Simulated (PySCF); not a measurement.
Al(Cl)(OH)2(NH3) (AlClH5NO2), SMILES N.[OH][Al]([OH])[Cl] (of its parts, which are bonded in the computed structure), neutral, multiplicity 1.

Coordinates come from a r2SCAN-D4/def2-SVP optimisation. The structure was generated by enumeration; whether it is a known compound was not checked. One conformer was computed; it need not be the lowest.

The numbers are results of B3LYP/def2-TZVP run with PySCF, not measurements.

Isolated molecule, no solvent.

| Quantity | Value |
|---|---|
| total energy | -911.23629 hartree |
| point group | Cs |
| highest occupied level | -7.57 eV |
| lowest empty level | -0.43 eV |
| orbital gap | 7.14 eV |
| dipole moment | 3.55 D |
| quadrupole, principal values (traceless, Buckingham form, about the centre of nuclear charge) | -14.79, -4.57, 19.36 D·Å |
| mean static polarisability | 50.6 bohr³ (7.49 Å³) |
| polarisability, principal values | 48.4, 48.4, 54.9 bohr³ |
